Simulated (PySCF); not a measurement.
Method: PySCF with PBE-D3(BJ)/def2-TZVP // PBE0-D3(BJ)/def2-TZVP. Isolated molecules, 0 K electronic values unless said otherwise. One relaxed conformer stands for a flexible species; it need not be the lowest. 

Reference species (SMILES): `C(CO)O` (neutral, multiplicity 1).

```yaml
HOMO–LUMO gap: 5.93 eV
HOMO: -6.06 eV
```

Changed species: `CC(O)O` (O–C–O–H torsion 74°, O–C–O–H torsion -74°).

Task: Give the shifts of the HOMO–LUMO gap and HOMO.

Result: the HOMO–LUMO gap increases by 0.32 eV, to 6.25 eV; the HOMO falls by 0.50 eV, to -6.56 eV.
